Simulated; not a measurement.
Reactions of `CO[SiH](N)F`.

Calculated with an electronic-structure code (gas phase, PBE0-D4/def2-TZVP geometries, no zero-point term in ΔE). CCSD(T)/CBS adds triple-zeta CCSD(T) − MP2 to the extrapolated MP2 energy (def2 sets, frozen cores). This one scheme is used for every species, atoms too. DFT in def2-TZVPP. B3LYP here is the variant with VWN-RPA as its local correlation; programs differ in this. No spin–orbit coupling; open shells (•) take unrestricted orbitals. Spin–orbit coupling would lower the free atoms: a little for C, F, O, Si. For Ge outer-core shells are correlated without core-valence functions, so the limit isn't a true one: a few kJ/mol of doubt a bond, and 10 to 20 or more in all where bonds break to atoms. Scalar relativity is left out up to krypton. Each species was taken in one conformer, which may not be the lowest.

| reaction | CCSD(T)/CBS(def2) (kJ/mol) |
| --- | --- |
| `CO[SiH](N)F` + `O[SiH3]` → `CO[SiH](N)O[SiH3]` + H–F | 22 |
| `CO[SiH](N)F` + `[OH][GeH3]` → `CO[SiH](F)[O][GeH3]` + NH₃ | -70 |
| `CO[SiH](N)F` → `N[SiH2]F` + `C=O` | ? |
| `CO[SiH](N)F` → `CO[Si]F` + NH₃ | ? |
| `CO[SiH](N)F` → `N[SiH2]C(O)F` | 335 |
| `CO[SiH](N)F` + HCl → `N[SiH](F)Cl` + CH₃OH | 10 |
| `CO[SiH](N)F` + `CO[SiH2]N` → `N[SiH2]O[SiH](N)F` + `COC` | ? |
| `CO[SiH](N)F` + H₂ → `CO[SiH2]F` + NH₃ | 54 |
| `CO[SiH](N)F` → C• + F• + 6 H• + N• + O• + Si• | 4233 |
| `CO[SiH](N)F` → H–F + `CO[Si]N` | 286 |

Q: Fill in the missing values. (An estimate is asked.)

A: the program gave: `CO[SiH](N)F` → `N[SiH2]F` + `C=O`: +222.3 kJ/mol; `CO[SiH](N)F` → `CO[Si]F` + NH₃: +207.2 kJ/mol; `CO[SiH](N)F` + `CO[SiH2]N` → `N[SiH2]O[SiH](N)F` + `COC`: -36.1 kJ/mol.

Largest T1 diagnostic: 0.015, for `C=O`.

Wall times of runs on species here (2 to 15 atoms): PBE0-D4/def2-TZVPP single point (20 runs), 0.05 to 4.6 s each on 2 to 4 threads, plus one NVIDIA H100 GPU for 3 of the runs; PBE0-D4/def2-TZVP vibrational analysis (16 runs), 0.15 s to 2.3 min each on 2 to 4 threads, plus one NVIDIA H100 GPU for one of the runs. They ran on various AMD EPYC, Arm Neoverse and Intel Xeon processors (where recorded). Some hosts and some GPUs were shared with other jobs. The program was a development build.
